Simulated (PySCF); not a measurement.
Species: 1-bromo-3-chlorobenzene, C6H4BrCl.
SMILES: `ClC1=CC(Br)=CC=C1`

Computed with PBE0-D3(BJ)/def2-SVP geometry optimisation, gas phase (PySCF).

Take the most abundant isotopes and a rigid rotor. 

(1) What are A, B and C (MHz)?

(2) What kind of rotor is it?

(3) Is it planar, by Δ = Ic − Ia − Ib?

(4) Give the coordinates in the principal-axis frame, origin at the centre of mass.

(5) Which lines would a microwave search look for?

(6) Estimate the classical rotational partition function at 100 K, 200 K and 298.15 K.

Answers

(1) Ia = 196.36, Ib = 889.77, Ic = 1086.13 u·Å²; 505379 MHz·u·Å²/I gives A = 2574, B = 568.0, C = 465.3 MHz.

(2) A near-prolate asymmetric top. Ray's parameter κ = (2B − A − C)/(A − C) = -0.903; −1 is the prolate and +1 the oblate limit.

(3) Planar: Δ = Ic − Ia − Ib = 0.00 u·Å². For a rigid frame Δ = −2 Σ m c², so it vanishes when all atoms lie in the ab plane; here none is more than 0.01 Å from it.

(4) The sense of each axis is arbitrary; atoms in the order of the calculation.
| atom | mass (u) | a (Å) | b (Å) | c (Å) |
| --- | --- | --- | --- | --- |
| Cl1 | 34.969 | -3.256 | -1.070 | 0.000 |
| C2 | 12.000 | -1.896 | 0.000 | 0.000 |
| C3 | 12.000 | -2.103 | 1.379 | 0.000 |
| C4 | 12.000 | -0.998 | 2.227 | 0.000 |
| C5 | 12.000 | 0.298 | 1.716 | 0.000 |
| C6 | 12.000 | 0.477 | 0.333 | 0.000 |
| Br7 | 78.918 | 2.223 | -0.379 | 0.000 |
| C8 | 12.000 | -0.610 | -0.539 | 0.000 |
| H9 | 1.008 | -3.119 | 1.774 | 0.000 |
| H10 | 1.008 | -1.149 | 3.309 | 0.000 |
| H11 | 1.008 | 1.163 | 2.380 | 0.001 |
| H12 | 1.008 | -0.465 | -1.619 | 0.000 |

(5) The dipole components are |μa| = 0.22 D, |μb| = 1.47 D, |μc| = 0.00 D; the mirror of this Cs structure is the ab plane, so μc vanishes by symmetry and there are no c-type lines. Intensities carry the squares of the components, which stand as 0.02 : 1.00 (a : b). Some lines, for components of 0.1 D or more:

| type | branch | J(Ka,Kc) | MHz | lower level (cm⁻¹) |
| --- | --- | --- | --- | --- |
| a | Q | 2(1,1) ← 2(1,2) | 308 | 0.167 |
| a | R | 1(0,1) ← 0(0,0) | 1033 | 0.000 |
| a | R | 2(1,1) ← 1(1,0) | 2169 | 0.105 |
| b | Q | 2(1,1) ← 2(0,2) | 2215 | 0.103 |
| a | R | 3(0,3) ← 2(0,2) | 3085 | 0.103 |
| a | R | 4(1,4) ← 3(1,3) | 3920 | 0.265 |
| a | R | 4(2,3) ← 3(2,2) | 4130 | 0.481 |
| a | R | 4(2,2) ← 3(2,1) | 4168 | 0.482 |
| b | Q | 3(2,1) ← 3(1,2) | 5885 | 0.286 |
| b | R | 2(2,1) ← 1(1,0) | 8186 | 0.105 |
| b | R | 4(2,3) ← 3(1,2) | 9996 | 0.286 |

(6) Point group Cs, symmetry number σ = 1; q = (√π/σ)·√((kT/h)³/(ABC)), k/h = 20836.6 MHz/K: 204000 at 100 K, 578000 at 200 K, 1050000 at 298.15 K.

No frequency check. Zero-point vibration and centrifugal distortion are left out. Quadrupole hyperfine structure (35Cl, 79Br) is left out.

The run took 58 s on one thread, Intel Xeon Platinum 8488C (x86_64), shared host, and the process peaked at 0.83 GiB of memory. These figures are those of the optimisation.
